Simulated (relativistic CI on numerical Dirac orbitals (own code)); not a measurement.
**One change at a time: Pa22+**

Base calculation: Dirac-Coulomb-Breit CI, KLI orbitals optimised for each configuration, model QED, unscaled Slater integrals.

Configuration list (outside the closed core [Kr] 4d10 4f14): 5s2 5p6 5d, 5s2 5p6 5f, 5s2 5p5 5d2, 5s2 5p6 6s, 5s 5p6 5d2, 5s2 5p6 5g, 5s2 5p5 5d 5f, 5s2 5p6 6p, 5s 5p6 5d 5f, 5s2 5p5 5d 5g, 5s2 5p6 6d, 5s2 5p5 5d 6s, 5p6 5d3, 5p5 5d4, 5p5 5d3 5f. Double excitations out of closed p, d and f shells are left out; levels of such configurations are missing from the list, as are those of other unlisted configurations, and high levels can miss mixing partners. These lack a partner that the ground configuration has and come out too high: 5s2 5p5 5d 5g, 5s2 5p5 5d 6s.

Variants: (1) valence Slater integrals scaled by 0.9; (2) QED terms removed; (3) configuration mixing switched off. Shifts of the energy above 5s2 5p6 5d 2D_3/2, in cm⁻¹, for the lowest level and the first level of each name with at least 55 % of one term (blank where a level changes its place among those of its configuration and J or its character, or is not in the variant):

```tsv
Level	Base	Δ(1)	Δ(2)	Δ(3)
5s2 5p6 5d 2D_3/2	0	0	0	0
5s2 5p6 5d 2D_5/2	81204	+30	-185	+172
5s2 5p5 5d2 4D°_1/2	759222	+4260	+996	-8984
5s2 5p5 5d2 4G°_9/2	842841	+3249	+836	-5943
5s2 5p5 5d2 2G°_9/2	900006	-2089	+820	-7574
5s2 5p5 5d2 2F°_5/2	929357	-629	+590	
5s2 5p5 5d2 2P°_1/2	962444	-1462	+662	-8464
5s2 5p5 5d2 2P°_3/2	1013032	-6123	+655	-7779
5s2 5p6 6s 2S_1/2	1028932	-1703	-2641	-9279
5s2 5p6 5f 2F°_7/2	1104202	-3903	+82	-22180
5s2 5p6 5f 2F°_5/2	1104680	-5787	+206	-39005
5s2 5p6 6p 2P°_1/2	1254141	-728	-639	-3459
5s2 5p6 6p 2P°_3/2	1440215	-788	-721	-4385
5s2 5p5 5d 5f 4G_5/2	1766358	+8336	+1088	-8852
```

At this charge energies of transitions that change n are usually good to better than 1 %, and those within a shell (Δn = 0) to a few per cent.

Ionisation energy from the two ground configurations alone: base 545.867 eV. The NIST ASD value (theoretical) is 546 eV.

LS names give the leading component of a level, which can be under half, so a name can repeat, a term be missing and a line seem to break the LS rules.

Time and hardware: 4 timed runs behind this took 1.5 to 1.7 s of wall time each, on one thread of Arm Neoverse V2. The hosts were shared with other jobs, which can slow a run.
